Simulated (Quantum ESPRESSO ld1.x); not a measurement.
All-electron atom: the lawrencium ion Lr51+ in [Kr] 4d10 4f6.

Method: non-relativistic Kohn-Sham, PBEsol, spin-unpolarised, spherical densities, point nucleus; relativity is left out, which matters for an element this heavy; computed with ld1.x of Quantum ESPRESSO 7.5.

Energy parts (eV):
total: -866548.3
kinetic: 866449.0
electron-nucleus: -1924638.0
Hartree: 203045.8
exchange-correlation: -11405.0

Orbitals (lengths in bohr, moments of r in powers of bohr; <r^-3> diverges for s and p1/2):
orbital  occ.  eigenvalue (eV)  <r^-3>
1s          2          -129335       -
2s          2         -24874.8       -
2p          6         -24229.8   40050
3s          2         -8172.21       -
3p          6         -7854.89    9440
3d         10         -7264.95    1735
4s          2         -3634.46       -
4p          6         -3482.76    2922
4d         10         -3204.18   514.7
4f          6         -2835.04   147.3
5s          0         -2049.36       -
5p          0         -1975.33    1193

The highest occupied level is 4f at -2835.0 eV. The density falls to 0.001 e/bohr^3 at r = 0.85 bohr. Virial ratio -V/T = 2.00011.

Time and hardware: the calculation behind this took 0.61 s of wall time on one thread (processor not recorded).
